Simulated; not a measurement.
Nudged elastic band run: ClF4GeH

Input:

```yaml
crystal:
  periodic: [false, false, false]
  atoms:
    - { symbol: Ge, position_ang: [0.161939, 0.0, 0.063096] }
    - { symbol: Cl, position_ang: [0.371447, -1.0e-06, 2.179504] }
    - { symbol: F, position_ang: [1.756413, 0.0, -0.563403] }
    - { symbol: F, position_ang: [-0.540639, 1.420919, -0.566587] }
    - { symbol: F, position_ang: [-0.540639, -1.420919, -0.566588] }
    - { symbol: F, position_ang: [-2.292913, -1.0e-06, 0.901109] }
    - { symbol: H, position_ang: [-2.198109, 2.0e-06, 1.826468] }
basis:
  gaussian: { orbitals: def2-SVP }
hamiltonian:
  xc: r2scan
neb:
  order_check: false
  images: 7
  f_tol: 0.03
  max_iterations: 60
  final_atoms:
    - { symbol: Ge, position_ang: [-0.36996095, 0.0, -0.55873379] }
    - { symbol: Cl, position_ang: [-0.13560133, -4.0e-08, 3.38175228] }
    - { symbol: F, position_ang: [1.1444196, -1.0e-07, 0.20683844] }
    - { symbol: F, position_ang: [-0.52444961, 1.39533202, -1.51762687] }
    - { symbol: F, position_ang: [-0.52444978, -1.39533198, -1.51762689] }
    - { symbol: F, position_ang: [-1.6458662, 7.0e-08, 0.58163243] }
    - { symbol: H, position_ang: [-1.22659274, 3.0e-08, 2.69736339] }
  initial_path:
    images:
      - { positions_ang: [[0.161939, 0.0, 0.063096], [0.371447, -1.0e-06, 2.179504], [1.756413, 0.0, -0.563403], [-0.540639, 1.420919, -0.566587], [-0.540639, -1.420919, -0.566588], [-2.292913, -1.0e-06, 0.901109], [-2.198109, 2.0e-06, 1.826468]] }
      - { positions_ang: [[0.12437117, 0.0, 0.05032173], [0.26526636, -8.2e-07, 2.27992256], [1.71968418, -2.0e-08, -0.54934978], [-0.59679015, 1.40841428, -0.56674482], [-0.59679021, -1.40841422, -0.56674564], [-2.1903118, -7.2e-07, 0.82298617], [-2.00793055, 1.49e-06, 1.80320879]] }
      - { positions_ang: [[0.08680335, 0.0, 0.03754745], [0.15908572, -6.3e-07, 2.38034111], [1.68295535, -4.0e-08, -0.53529656], [-0.6529413, 1.39590957, -0.56690264], [-0.65294143, -1.39590943, -0.56690328], [-2.08771059, -4.4e-07, 0.74486334], [-1.8177521, 9.8e-07, 1.77994958]] }
      - { positions_ang: [[0.04923552, 0.0, 0.02477318], [0.05290508, -4.5e-07, 2.48075967], [1.64622653, -7.0e-08, -0.52124335], [-0.70909245, 1.38340485, -0.56706045], [-0.70909264, -1.38340465, -0.56706092], [-1.98510939, -1.6e-07, 0.66674051], [-1.62757365, 4.7e-07, 1.75669036]] }
      - { positions_ang: [[0.01166769, 0.0, 0.0119989], [-0.05327556, -2.6e-07, 2.58117822], [1.60949771, -9.0e-08, -0.50719013], [-0.7652436, 1.37090014, -0.56721827], [-0.76524385, -1.37089986, -0.56721856], [-1.88250819, 1.2e-07, 0.58861769], [-1.4373952, -5.0e-08, 1.73343115]] }
      - { positions_ang: [[-0.08373947, 0.0, -0.13068427], [-0.073857, -2.1e-07, 2.78132174], [1.49322818, -9.0e-08, -0.32868299], [-0.7050451, 1.37700811, -0.80482042], [-0.70504533, -1.37700789, -0.80482064], [-1.82334769, 1.1e-07, 0.58687137], [-1.38469458, -3.0e-08, 1.97441421]] }
      - { positions_ang: [[-0.17914663, 0.0, -0.27336744], [-0.09443845, -1.5e-07, 2.98146525], [1.37695865, -9.0e-08, -0.15017584], [-0.6448466, 1.38311608, -1.04242257], [-0.64484681, -1.38311592, -1.04242272], [-1.76418719, 9.0e-08, 0.58512506], [-1.33199397, -1.0e-08, 2.21539727]] }
      - { positions_ang: [[-0.27455379, 0.0, -0.41605062], [-0.11501989, -1.0e-07, 3.18160876], [1.26068912, -9.0e-08, 0.0283313], [-0.5846481, 1.38922405, -1.28002472], [-0.58464829, -1.38922395, -1.2800248], [-1.7050267, 8.0e-08, 0.58337874], [-1.27929335, 1.0e-08, 2.45638033]] }
      - { positions_ang: [[-0.36996095, 0.0, -0.55873379], [-0.13560133, -4.0e-08, 3.38175228], [1.1444196, -1.0e-07, 0.20683844], [-0.52444961, 1.39533202, -1.51762687], [-0.52444978, -1.39533198, -1.51762689], [-1.6458662, 7.0e-08, 0.58163243], [-1.22659274, 3.0e-08, 2.69736339]] }
```

Run as:

```bash
$ dft run input.yaml --threads 4 --pin off --max-ram 5120MiB --backend cpu --events-out ev --progress --plain --runs-dir out
```

Output, in part (warnings, iteration lines, the closing report on the highest movable image, with atoms numbered from 0):

```
NEB end point (image 0): max|allowed force component| = 1.723e-2 eV/Å (the criterion of neb.relax_end_points is 1.000e-2)
NEB end point (image 8): max|allowed force component| = 2.022e-2 eV/Å (the criterion of neb.relax_end_points is 1.000e-2)
NEB iter   1: max|band force component| = 7.705e0 eV/Å  barrier→ = 2.3519 eV  barrier← = 2.1607 eV  Δτ_max = 0.2000 Å  (267 SCF iters)
NEB iter   2: max|band force component| = 3.731e0 eV/Å  barrier→ = 1.1537 eV  barrier← = 0.9624 eV  Δτ_max = 0.2000 Å  (240 SCF iters)
NEB iter   3: max|band force component| = 1.145e0 eV/Å  barrier→ = 0.8434 eV  barrier← = 0.6521 eV  Δτ_max = 0.1942 Å  (227 SCF iters)
NEB iter   4: max|band force component| = 8.749e-1 eV/Å  barrier→ = 1.0324 eV  barrier← = 0.8411 eV  Δτ_max = 0.0734 Å  (236 SCF iters)
NEB iter   5: max|band force component| = 8.204e-1 eV/Å  barrier→ = 0.9769 eV  barrier← = 0.7856 eV  Δτ_max = 0.1528 Å  (214 SCF iters)
NEB iter   6: max|band force component| = 9.719e-1 eV/Å  barrier→ = 0.8889 eV  barrier← = 0.6976 eV  Δτ_max = 0.0560 Å  (220 SCF iters)
NEB iter   7: max|band force component| = 4.085e-1 eV/Å  barrier→ = 0.8278 eV  barrier← = 0.6365 eV  CI = image 4  Δτ_max = 0.0755 Å  (209 SCF iters)
NEB iter   8: max|band force component| = 2.793e-1 eV/Å  barrier→ = 0.8620 eV  barrier← = 0.6708 eV  CI = image 4  Δτ_max = 0.0267 Å  (212 SCF iters)
NEB iter   9: max|band force component| = 1.704e-1 eV/Å  barrier→ = 0.8561 eV  barrier← = 0.6648 eV  CI = image 4  Δτ_max = 0.0157 Å  (206 SCF iters)
NEB iter  10: max|band force component| = 2.965e-2 eV/Å  barrier→ = 0.8554 eV  barrier← = 0.6641 eV  CI = image 4  Δτ_max = 0.0000 Å  (385 SCF iters)
Total energy: -79902.76287889 eV, -2936.3723757614 hartree
Atom 0 at    -0.273142    -0.000002    -0.047475 Å, force    -0.030136     0.000001    -0.012630 eV/Å
Atom 1 at     0.048687     0.000009     2.413090 Å, force     0.000825     0.000001     0.000898 eV/Å
Atom 2 at     1.445637    -0.000006    -0.133571 Å, force    -0.004416    -0.000001    -0.000754 eV/Å
Atom 3 at    -0.627058     1.459373    -0.864411 Å, force     0.010530     0.004864     0.011174 eV/Å
Atom 4 at    -0.627060    -1.459368    -0.864425 Å, force     0.010530    -0.004864     0.011173 eV/Å
Atom 5 at    -1.937685    -0.000008     0.798781 Å, force     0.004929    -0.000001    -0.005870 eV/Å
Atom 6 at    -1.311879     0.000002     1.971610 Å, force     0.007738     0.000000    -0.003991 eV/Å
Dipole moment:    -0.143444    -0.000000     0.497064 e Å
```

The run converged. A vibrational analysis at the climbing image gives one clearly imaginary mode, 425i cm⁻¹, and a faint second one (34i cm⁻¹) that may be numerical noise or a soft torsion: probably a first-order saddle point. The orbitals stay closed-shell, which can raise the energy where a bond breaks towards radicals; this wasn't checked here.

Final band (atoms are numbered from 1 in the order of the input):

```
image  path coordinate (Å)  energy (eV)  Ge1–Cl2 (Å)  F6–H7 (Å)  Ge1–F6 (Å)
    0                 0.00         0.00         2.13       0.93        2.59
    1                 0.35         0.04         2.15       0.94        2.43
    2                 0.70         0.20         2.20       0.96        2.23
    3                 1.05         0.56         2.32       1.05        2.03
    4                 1.41         0.86         2.48       1.33        1.87
    5                 1.85         0.67         2.78       1.69        1.76
    6                 2.29         0.44         3.15       1.87        1.73
    7                 2.74         0.25         3.53       2.00        1.72
    8                 3.18         0.19         3.95       2.16        1.71
```

The run took 3.4 min on 4 threads of Arm Neoverse V1 (shared host), peak memory 0.2 GiB.
